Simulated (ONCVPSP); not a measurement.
**Pr: ONCV pseudisation with LDA (Perdew-Wang 92), fully relativistic reference atom.**

ONCVPSP 4.0.1 was run on this input:

```
# ATOM AND REFERENCE CONFIGURATION
# atsym  z   nc   nv     iexc    psfile
  Pr 59.00   10    4  -001012      upf
#
#   n    l    f
    1    0    2.00
    2    0    2.00
    2    1    6.00
    3    0    2.00
    3    1    6.00
    3    2   10.00
    4    0    2.00
    4    1    6.00
    4    2   10.00
    5    0    2.00
    4    3    2.50
    5    1    6.00
    5    2    0.50
    6    0    2.00
#
# PSEUDOPOTENTIAL AND OPTIMIZATION
# lmax
    3
#
#   l,   rc,      ep,       ncon, nbas, qcut
    0    3.10    0.00    3    6    2.20
    1    1.80    0.00    3    6    4.50
    2    2.35    0.00    3    7    4.70
    3    1.75    0.00    5   10    8.60
#
# LOCAL POTENTIAL
# lloc, lpopt,  rc(5),   dvloc0
    4    4    1.55    2.00
#
# VANDERBILT-KLEINMAN-BYLANDER PROJECTORs
# l, nproj, debl
    0    1    2.60
    1    2    2.00
    2    3    0.80
    3    2    1.90
#
# MODEL CORE CHARGE
# icmod, fcfact, rcfact
    0    0.00    0.00
#
# LOG DERIVATIVE ANALYSIS
# epsh1, epsh2, depsh
   -2.00    5.00    0.02
#
# OUTPUT GRID
# rlmax, drl
    6.00    0.01
#
# TEST CONFIGURATIONS
# ncnf
    4
# nvcnf
#   n    l    f
    4
    4    3    3.00
    5    1    6.00
    5    2    0.00
    6    0    2.00
#
    4
    4    3    3.00
    5    1    6.00
    5    2    0.00
    6    0    1.00
#
    4
    4    3    3.00
    5    1    6.00
    5    2    0.00
    6    0    0.00
#
    4
    4    3    2.00
    5    1    6.00
    5    2    0.00
    6    0    0.00
#
```

Command:

```bash
oncvpspr.x < Pr.dat > Pr.out
```

Resulting log (shortened: citation, most of the input echo, consistency checks and plot data are left out):

```
ONCVPSP  (Optimized Norm-Conservinng Vanderbilt PSeudopotential)
relativistic version 4.0.1

#   n    l    f        energy (Ha)
    1    0    2.00    -1.5339250D+03
    2    0    2.00    -2.4679703D+02
    2    1    6.00    -2.1564898D+02    -2.3334829D+02
    3    0    2.00    -5.3326746D+01
    3    1    6.00    -4.4091973D+01    -4.7596391D+01
    3    2   10.00    -3.3301505D+01    -3.4057523D+01
    4    0    2.00    -1.0676089D+01
    4    1    6.00    -7.7695522D+00    -8.5310982D+00
    4    2   10.00    -4.1067931D+00    -4.2406981D+00
    5    0    2.00    -1.4922597D+00
    4    3    2.50    -1.3147571D-01    -1.4500772D-01
    5    1    6.00    -8.0358192D-01    -9.1127084D-01
    5    2    0.50    -9.3764796D-02    -1.0069832D-01
    6    0    2.00    -1.3878486D-01

Reference configufation results
  iterations    30
  all-electron total energy (Ha)   -9.23587430D+03

Begin loop to  construct optimized pseudo wave functions
and semi-local pseudopoentials for all angular momenta

Calculating optimized projector #   1

 for l=   0

    Fraction of norm inside rc  0.199034
    Optimizing pswf for qcut=   2.19 a_B^-1,  ecut=   2.41 Ha
    Residual kinetic energy error=  7.13D-05 Ha
 ERROR pspot:  first pseudo wave function has node,          program will stop
 ERROR pspot: try changing psp parameters for this l
```

The run stopped because the optimised pseudo-wave of the first projector has a node, so the radial equation cannot be inverted for a potential.

The run took about 0.53 s on one core of a shared server CPU.
